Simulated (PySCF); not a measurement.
## How methods differ on the ionisation energy of Db⁹³⁺

Db⁹³⁺ [Ne] 3s2 (1S) → Db⁹⁴⁺ [Ne] 3s1 (2S), as a difference of total energies. Calculation: PySCF 2.14, in an even-tempered Gaussian basis (16 s from 40 bohr⁻², ratio 2.5; 13 p from 52 bohr⁻², ratio 2.5; 4 d from 180 bohr⁻², ratio 2.7; 4 f from 280 bohr⁻², ratio 2.7); the spin-free X2C one-electron Hamiltonian (Gaussian nucleus). Correlated levels: outer shells: 1s2 frozen; virtual orbitals above 40 to 60 times the deepest correlated orbital energy dropped. The calculations carry no spin-orbit coupling.

```csv
method,ionisation energy (eV)
UHF,16904.8
MP2 (outer shells),16907.7
SCS-MP2 (outer shells),16907.9
CCSD (outer shells),16907.8
CCSD(T) (outer shells),16907.8
```

How much does correlation contribute at CCSD(T) (outer shells)?

16907.8 − (16904.8) = 3.0 eV, measured against UHF.

Breit and QED terms and the two-electron picture change are absent.

For comparison: 16900 ± 400 eV (theoretical estimate listed by NIST; NIST Atomic Spectra Database, ionization energies).
